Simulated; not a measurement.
Reactions of CH$_{4}$FGaS (`[F][GaH][CH2]S`).

Calculated with an electronic-structure code (gas phase, PBE0-D4/def2-TZVP geometries, no zero-point term in ΔE). CBS: MP2 limit from def2 TZ/QZ plus the TZ coupled-cluster correction, frozen cores. This one scheme is used for every species. For Ga, Se outer-core shells are correlated without core-valence functions, which leaves a few kJ/mol of doubt a bond. Scalar relativity is left out up to krypton. Each species was taken in one conformer, which may not be the lowest. Close contacts that the SMILES don't draw, and that count in the energies: S···Ga 2.77 Å in `[F][GaH][CH2]S`.

Question: Order these by ΔE at CCSD(T)/CBS, lowest first. (An estimate is asked.)
A. `[F][GaH][CH2]S` → `[CH3][Ga]([F])[SH]`
B. `[F][GaH][CH2]S` + H₂Se → `[F][GaH][SeH]` + CH₃SH
C. `[F][GaH][CH2]S` + CH₃NH₂ → `CNCS` + `[F][GaH2]`
D. `[F][GaH][CH2]S` + H₂ → `[CH3][GaH][F]` + H₂S
E. `[F][GaH][CH2]S` + HCl → `[F][GaH][Cl]` + CH₃SH
F. `[F][GaH][CH2]S` + `BF` → `F[BH][GaH][F]` + CH₃SH

Answer: A (-156.3 kJ/mol), E (-120.3 kJ/mol), B (-110.8 kJ/mol), D (-77.4 kJ/mol), F (+23.2 kJ/mol), C (+63.3 kJ/mol).

Largest T1 diagnostic: 0.015, for `F[BH][GaH][F]`.

Wall times of runs on species here (2 to 11 atoms): PBE0-D4/def2-TZVP relaxation (15 runs), 0.15 to 90 s each; PBE0-D4/def2-TZVP vibrational analysis (15 runs), 0.15 s to 2.5 min each. They ran on 2 to 4 threads of various AMD EPYC, Arm Neoverse and Intel Xeon processors (where recorded). Some hosts were shared, and the program was a development build.
